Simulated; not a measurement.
Reaction (formal exchange of groups at the Al–C bond): `C[CH2][AlH][O][SiH3]` + difluoromethane → `[F][AlH][O][SiH3]` + `CCCF`

Gas-phase electronic energies from the program, PBE0-D4/def2-TZVP geometries. CCSD(T)/CBS is the MP2 limit (def2-TZVPP, def2-QZVPP) plus CCSD(T) − MP2 in def2-TZVPP, frozen cores. This one scheme is used for every species. DFT in def2-TZVPP. Each species was taken in one conformer, which may not be the lowest.

```tsv
level	ΔE (kcal/mol)
PBE0	-51.9
BHLYP	-55.3
```

Question: What does CCSD(T)/CBS give? (Estimate.)

Answer: the program gave: -55.7 kcal/mol. The listed levels differ from it by 3.8, 0.4 kcal/mol.

Largest T1 diagnostic among the species: 0.012.

From PBE to PBE0 (25 % exact exchange), in def2-TZVPP and without D4, ΔE moves by −1.3 kcal/mol. Leaving LDA and LC-ωPBE aside and taking each functional with its dispersion term where it has one, the values, not all of them listed here, spread over 5.0 kcal/mol, from B2PLYP to revPBE-D4.

CCSD(T)/CBS has its own doubt, a few kJ/mol and more with outer-core shells, so smaller differences from it don't rank the levels.

Wall-clock times of runs on species here (5 to 14 atoms): revPBE-D4/def2-TZVPP single point (4 runs), 0.4 to 2.3 s each; PBE0-D4/def2-TZVP vibrational analysis (4 runs), 7 s to 3.3 min each. They ran on 2 to 4 threads of various AMD EPYC and Intel Xeon processors (where recorded). Some hosts were shared with other jobs. The program was a development build.
